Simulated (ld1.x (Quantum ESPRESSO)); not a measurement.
## Fr PAW: all-electron and pseudo phase curves

- Element: Fr
- Generator: ld1.x (Quantum ESPRESSO) 7.5
- Type: PAW
- Functional: PBE
- Relativity: scalar-relativistic
- Frozen core: [Rn]
- Valence charge: 1
- Reference configuration: 6d1 7s0 7p0
- Partial waves: 7s (bound, empty): rcut 3.70, rcutus 4.25 bohr; 7s channel at 1.35 Ry: rcut 3.70, rcutus 4.25 bohr; 7p (bound, empty): rcut 3.35, rcutus 4.15 bohr; 7p channel at 1.25 Ry: rcut 3.35, rcutus 4.15 bohr; 6d (bound): rcut 3.65, rcutus 4.70 bohr; 6d channel at 0.65 Ry: rcut 3.65, rcutus 4.70 bohr
- Local potential: all-electron potential smoothed inside 3.40 bohr (lloc = -1)
- Core correction: Bessel-smoothed model core inside 2.35 bohr
- Augmentation charge: BESSEL, radius 2.60 bohr

The phase is arctan(r·u′/u) with u = r·R(r), unwrapped; energies in Ry, scanned from -2 to 5 Ry. A pole is an energy at which the radial function vanishes at the test radius. The pseudo phase is shifted by a multiple of π to meet the all-electron one at the reference energy, and phase errors are pseudo minus all-electron; the curves can meet again beyond the range given. Levels narrower than the energy grid can be missing from the lists of poles.

A narrow feature of the pseudo curve, probably an extra level, lies near 0.06 Ry in the p channel; the grid steps over it, so the window and error are not given (n/a).

```tsv
channel	radius (bohr)	reference energy (Ry)	poles, all-electron	poles, pseudo	unbroken range about the reference energy with phases within 0.05 rad	phase error 1 Ry above the reference energy (rad)
s	5.09	-0.19	0.32, 2.71	0.19, 1.85, 3.45	below 0.1	-0.020
p	5.09	-0.07	-0.92, 0.93, 3.55	0.93, 4.13	n/a	n/a
d	5.09	-0.04	0.25, 2.02, 4.91	0.24, 2.05	-1.1 to 2.8	-0.019
```

The ghost test of this file was not conclusive. Its overlap operator is not positive definite in a basis up to 400 Ry (lowest eigenvalue s -0.18, p -0.64, d -0.66), so the file is unfit for use: the generalised eigenproblem breaks down once the basis is large enough, and its test numbers describe a broken file.

Phases in the d channel:

```
E (Ry)  all-electron  pseudo
 -2.00         1.430   1.432
 -1.76         1.420   1.424
 -1.52         1.408   1.415
 -1.28         1.393   1.413
 -1.04         1.372   1.352
 -0.80         1.340   1.333
 -0.56         1.286   1.282
 -0.32         1.157   1.154
 -0.08         0.287   0.287
  0.16        -1.461  -1.462
  0.40        -1.691  -1.692
  0.64        -1.872  -1.872
  0.88        -2.397  -2.404
  1.12        -4.067  -4.084
  1.36        -4.487  -4.493
  1.60        -4.611  -4.614
  1.84        -4.676  -4.676
  2.08        -4.722  -4.718
  2.32        -4.763  -4.752
  2.56        -4.809  -4.785
  2.80        -4.877  -4.822
  3.04        -5.023  -4.870
  3.28        -5.720  -4.944
  3.52        -7.362  -5.092
  3.76        -7.646  -5.544
  4.00        -7.736  -6.861
  4.24        -7.783  -7.439
  4.48        -7.814  -7.609
  4.72        -7.838  -7.688
  4.96        -7.858  -7.733
```

Timing: the run behind this took 3.5 s of wall time on one thread (processor not recorded).
